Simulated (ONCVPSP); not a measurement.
Mo (Z = 42) ONCV: all-electron and pseudo phase curves

ONCVPSP 4.0.1 input, shortened (lines: element, Z, core and valence counts, functional; n l f; lmax; l rc ep ncon nbas qcut; lloc lpopt rc5 dvloc0; l nproj debl; icmod fcfact rcfact), revPBE, scalar-relativistic:

```
  Mo 42.00    6    3  -102130      upf
    1    0    2.00
    2    0    2.00
    2    1    6.00
    3    0    2.00
    3    1    6.00
    3    2   10.00
    4    0    2.00
    4    1    6.00
    4    2    4.00
    2
    0    1.65    0.00    5    9    8.50
    1    2.05    0.00    4    8    7.60
    2    2.00    0.00    4    8    9.00
    4    1    1.25    4.00
    0    2    1.80
    1    2    1.50
    2    2    2.60
    0    0.00    0.00
```

In the s channel the program set the typed energies aside and used -3.038, 0.250 Ha. In the p channel the program set the typed energies aside and used -2.083, 0.250 Ha.

The phase is arctan(r·R′/R) of the radial function R(r), unwrapped; energies in Ha, scanned from -5 to 5 Ha. A pole is an energy at which the radial function vanishes at the test radius. The pseudo phase is shifted by a multiple of π to meet the all-electron one at the reference energy, and phase errors are pseudo minus all-electron; the curves can meet again beyond the range given. Levels narrower than the energy grid can be missing from the lists of poles.

```
channel  radius (bohr)  reference energy (Ha)  poles, all-electron  poles, pseudo  unbroken range about the reference energy with phases within 0.05 rad  phase error 1 Ha above the reference energy (rad)
      s           1.68                  -3.04                -2.43          -2.43                                                        the whole range                                             -0.000
      p           2.08                  -2.08          -1.84, 3.57    -1.84, 3.55                                                        the whole range                                             -0.000
      d           2.03                  -0.76                -0.07          -0.07                                                        the whole range                                             -0.000
```

Phases in the p channel:

```tsv
E (Ha)	all-electron	pseudo
-4.96	1.350	1.350
-4.72	1.339	1.339
-4.48	1.327	1.327
-4.24	1.312	1.312
-4.00	1.295	1.295
-3.76	1.272	1.272
-3.52	1.243	1.243
-3.28	1.201	1.201
-3.04	1.136	1.136
-2.80	1.013	1.013
-2.56	0.691	0.691
-2.32	-0.479	-0.479
-2.08	-1.333	-1.333
-1.84	-1.572	-1.572
-1.60	-1.686	-1.686
-1.36	-1.765	-1.765
-1.12	-1.835	-1.836
-0.88	-1.911	-1.911
-0.64	-2.003	-2.003
-0.40	-2.133	-2.133
-0.16	-2.334	-2.334
0.08	-2.671	-2.671
0.32	-3.185	-3.185
0.56	-3.702	-3.702
0.80	-4.042	-4.042
1.04	-4.241	-4.241
1.28	-4.364	-4.365
1.52	-4.447	-4.448
1.76	-4.507	-4.507
2.00	-4.552	-4.553
2.24	-4.588	-4.588
2.48	-4.617	-4.618
2.72	-4.643	-4.643
2.96	-4.665	-4.666
3.20	-4.684	-4.686
3.44	-4.703	-4.704
3.68	-4.720	-4.722
3.92	-4.737	-4.740
4.16	-4.754	-4.758
4.40	-4.772	-4.777
4.64	-4.790	-4.797
4.88	-4.811	-4.821
```

Run time: the ONCVPSP run behind this needed 3.2 s of wall time on one thread (processor not recorded).
